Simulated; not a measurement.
Series: H-ended Si nanodots. All species are isolated molecules in the gas phase. Each species was relaxed from one start; no search for lower structures was made at this level. Strings in code marks are SMILES.

The vertical ionisation energy (Delta-SCF) from two functionals at the same geometries (PBE-D3(BJ)/def2-SVP), both: PBE-D3(BJ)/def2-SVP and PBE0-D3(BJ)/def2-SVP.

```tsv
species	PBE-D3(BJ)/def2-SVP (eV)	PBE0-D3(BJ)/def2-SVP (eV)
Si10H16 nanodot `[SiH2]1[SiH]2[SiH2][SiH]3[SiH2][SiH]1[SiH2][SiH]([SiH2]2)[SiH2]3`	8.60	9.14
Si14H20 nanodot `[SiH2]1[SiH]2[SiH2][SiH]3[SiH]4[SiH2][SiH]5[SiH2][SiH]([SiH]14)[SiH]([SiH2]2)[SiH]3[SiH2]5`	7.99	8.49
Si17H36 nanodot	8.02	8.47
Si26H32 nanodot	7.50	8.04
```

Over these rows, drawn at random from the members with no instability flagged (it was tested for open shells, ions and some series alone), PBE minus PBE0-D3(BJ): mean -0.50 eV, from -0.54 eV to -0.45 eV.
